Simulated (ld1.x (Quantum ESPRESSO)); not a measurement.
Scattering properties, TM potential for Ac

ld1.x (Quantum ESPRESSO) 7.5 input, shortened:

```
&input
   title='Ac', zed=89., rel=1, dft='PZ', iswitch=3,
   config='[Rn] 5f0 6d0 7s0 7p0'
 /
 &inputp
   pseudotype=2, tm=.true., lloc=2,
   nlcc=.true., new_core_ps=.true., rcore=1.55
 /
4
6S  1  0   2.00   0.00  1.80  1.80  0.0
6P  2  1   6.00   0.00  2.45  2.45  0.0
5F  4  3   0.00   0.00  1.95  1.95  0.0
6D  3  2   0.00   0.00  4.20  4.20  0.0
 &test
   configts(1)='5f0 6s2 6p6 6d0 7s0 7p0'
 /
```

The phase is arctan(r·u′/u) with u = r·R(r), unwrapped; energies in Ry, scanned from -7 to 5 Ry. A pole is an energy at which the radial function vanishes at the test radius. The pseudo phase is shifted by a multiple of π to meet the all-electron one at the reference energy, and phase errors are pseudo minus all-electron; the curves can meet again beyond the range given. Levels narrower than the energy grid can be missing from the lists of poles.

Task: For each channel, where are the poles, and over which energies does the pseudopotential scatter like the atom?

Result:

| channel | radius (bohr) | reference energy (Ry) | poles, all-electron | poles, pseudo | unbroken range about the reference energy with phases within 0.05 rad | phase error 1 Ry above the reference energy (rad) |
| --- | --- | --- | --- | --- | --- | --- |
| s | 4.56 | -4.59 | -1.16, 1.88 | -1.49, -0.03, 3.02 | below -2.0 | -0.000 |
| p | 4.56 | -3.05 | -3.04, -0.39, 2.91 | -3.04, -0.47, 2.34 | below -1.4 | -0.001 |
| d | 4.56 | -1.55 | -1.44, 0.90, 4.51 | -1.44, 0.80, 4.03 | below -0.5 | -0.026 |
| f | 4.56 | -1.56 | -1.54, 0.23, 2.94 | -1.54, 0.32, 3.52 | below -0.7 | +0.138 |

Phases in the d channel:

| E (Ry) | all-electron | pseudo |
| --- | --- | --- |
| -7.00 | 1.480 | 1.480 |
| -6.48 | 1.476 | 1.476 |
| -5.96 | 1.470 | 1.470 |
| -5.44 | 1.464 | 1.464 |
| -4.92 | 1.457 | 1.457 |
| -4.40 | 1.448 | 1.448 |
| -3.88 | 1.436 | 1.436 |
| -3.36 | 1.420 | 1.420 |
| -2.84 | 1.396 | 1.396 |
| -2.32 | 1.349 | 1.349 |
| -1.80 | 1.138 | 1.138 |
| -1.28 | -1.703 | -1.703 |
| -0.76 | -1.964 | -1.970 |
| -0.24 | -3.684 | -3.784 |
| 0.28 | -4.554 | -4.574 |
| 0.80 | -4.695 | -4.712 |
| 1.32 | -4.777 | -4.803 |
| 1.84 | -4.881 | -4.967 |
| 2.36 | -5.309 | -6.779 |
| 2.88 | -7.490 | -7.680 |
| 3.40 | -7.735 | -7.792 |
| 3.92 | -7.807 | -7.845 |
| 4.44 | -7.849 | -7.886 |
| 4.96 | -7.884 | -7.936 |

The calculation behind this needed 3.9 s of wall time on one thread (processor not recorded).
